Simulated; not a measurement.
Results of a calculation; reference values are marked as such.
All-electron atom: U4+ in [Rn] 5f2 (the NIST ground configuration). Code: a radial shooting solver on a logarithmic mesh with Libxc functionals. Model: Dirac Kohn-Sham, PBE, spin-unpolarised, spherical densities, finite nucleus; open shells fill j = l - 1/2 first; Fermi nuclear charge, rms radius 5.8571 fm.

Spin-orbit splittings of the eigenvalues, e(l+1/2) - e(l-1/2), with zeta = 2 splitting/(2l+1) and mean radii in bohr:

shell  occ.  splitting (eV)  zeta (eV)  <r> j=l-1/2  <r> j=l+1/2
2p        6            3827       2551      0.04577      0.05599
3p        6           881.6      587.7       0.1382       0.1566
3d       10           178.9      71.57       0.1351       0.1405
4p        6           229.8      153.2       0.3183       0.3548
4d       10           42.29      16.92       0.3516       0.3626
4f       14           11.02      3.148       0.3520       0.3574
5p        6           54.43      36.28       0.6945       0.7729
5d       10           8.120      3.248       0.8650       0.8926
5f        2          0.9722     0.2778        1.318        1.344
6p        6           9.863      6.576        1.593        1.786

The run behind this needed 0.25 s (wall time) on one thread (processor not recorded).
